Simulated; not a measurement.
Consider the formal exchange of groups at the Al–O bond: `B[O][AlH][NH2]` + `C[SiH2]C` → `C[SiH](C)[AlH][NH2]` + `BO`.

Program: an electronic-structure code. Geometries: PBE0-D4/def2-TZVP. ΔE: electronic, gas phase. CBS: MP2 limit from def2 TZ/QZ plus the TZ coupled-cluster correction, frozen cores. This one scheme is used for every species. Functionals use def2-TZVPP. Each species was taken in one conformer, which may not be the lowest.

| species | ωB97X-V energy (Eh) |
| --- | --- |
| `B[O][AlH][NH2]` | -400.36921 |
| `C[SiH2]C` | -370.50580 |
| `C[SiH](C)[AlH][NH2]` | -668.90383 |
| `BO` | -101.91701 |

Question: Work out ΔE.

Answer: ΔE = (-668.90383) + (-101.91701) − (-400.36921) − (-370.50580) = 0.05417 Eh = +142.2 kJ/mol. CCSD(T)/CBS gives +143.3 kJ/mol.

Largest T1 diagnostic among the species: 0.014.

From PBE to PBE0 (25 % exact exchange), in def2-TZVPP and without D4, ΔE moves by +8.4 kJ/mol. In def2-TZVPP, CCSD(T) changes the Hartree–Fock value by −30.3 kJ/mol (the triples alone add −5.0 kJ/mol) and MP2 changes it by −21.8 kJ/mol. The D4 term adds −4.7 kJ/mol with B3LYP and −3.0 kJ/mol with PBE0; it sums over pairs of atoms, weighted by their polarisabilities, and B3LYP, whose exchange is more repulsive, gets the larger term.

B3LYP here is the variant with VWN-RPA as its local correlation; programs differ in this.

Wall-clock times of runs on species here (5 to 15 atoms): PBE0-D4/def2-TZVPP single point (4 runs), 0.65 to 4.7 s each on 2 to 4 threads; PBE0-D4/def2-TZVP vibrational analysis (3 runs), 13 s to 1.9 min each on 2 threads. The processor was Arm Neoverse V1 (where recorded). Some hosts were shared, so the times are rough. The program was a development build.
